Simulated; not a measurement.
Problem. Species: Mt. Configuration: [Rn] 5f14 6d7 7s2 (a chosen configuration; the ground configuration is not known). Calculated with a radial shooting solver on a logarithmic mesh with Libxc functionals: scalar-relativistic Kohn-Sham, PBE, spin-polarised, spherical densities, point nucleus; open shells are filled with parallel spins first (spin-orbit coupling, left out, can overturn this in heavy ions); hard spherical wall at 5 bohr. Some entries of the table are withheld. Estimate them.

orbital  occ.  eigenvalue (eV)  <r^2> (bohr^2)  <1/r> (bohr^-1)
1s down     1        -179637.3       0.0001529            178.3
1s up       1        -179637.3       0.0001529            178.3
2s up       1        -36083.89        0.002235            41.93
2s down     1        -36083.81        0.002235            41.93
2p up       3        -27445.44        0.002286            30.22
2p down     3        -27445.37        0.002286            30.22
3s up       1        -9584.354         0.01452            14.97
3s down     1        -9584.324         0.01452            14.97
3p up       3        -7274.861         0.01721            11.81
3p down     3        -7274.830         0.01721            11.81
3d up       5        -5827.916         0.01464            10.68
3d down     5        -5827.859         0.01464            10.68
4s up       1        -2687.648         0.06509            6.535
4s down     1        -2687.580         0.06509            6.535
4p up       3        -1941.501         0.08173            5.345
4p down     3        -1941.442         0.08173            5.345
4d up       5        -1390.443         0.08815            4.792
4d down     5        -1390.372         0.08814            4.792
4f up       7        -867.0013         0.08041            4.439
4f down     7        -866.9328         0.08041            4.439
5s up       1        -671.4525          0.2544            3.074
5s down     1        -671.2872          0.2544            3.074
5p up       3        -426.1367          0.3406            2.521
5p down     3        -425.9950          0.3406            2.521
5d up       5        -228.5379          0.4429            2.144
5d down     5        -228.4023          0.4426            2.145
6s up       1        -110.8854           1.108            1.363
6s down     1        -110.2328           1.101            1.368
6p up       3         -48.7098           1.798            1.034
5f up       7         -47.4614          0.7088            1.676
6p down     3         -47.4301           1.781            1.040
5f down     7         -47.1551          0.7027            1.681
7s up       1          -6.6172           6.636           0.5059
7s down     1          -5.2882           6.792           0.4976
6d up       5          -4.4439           4.194           0.6659
6d down     2          -2.8266           4.292           0.6616
7p up       0           3.9610           9.282           0.4144
7p down     0           4.8554           9.420           0.4086
6f up       0          16.9301           9.998           0.3675
7d up       0              (1)             (2)              (3)
6f down     0          17.8374           10.20           0.3609
7d down     0              (4)             (5)              (6)

Solution. 
(1) 7d up eigenvalue (eV): 17.2227
(2) 7d up <r^2> (bohr^2): 10.58
(3) 7d up <1/r> (bohr^-1): 0.4409
(4) 7d down eigenvalue (eV): 17.9849
(5) 7d down <r^2> (bohr^2): 10.57
(6) 7d down <1/r> (bohr^-1): 0.4450

Run time: the run behind this took 0.39 s on one thread (processor not recorded).
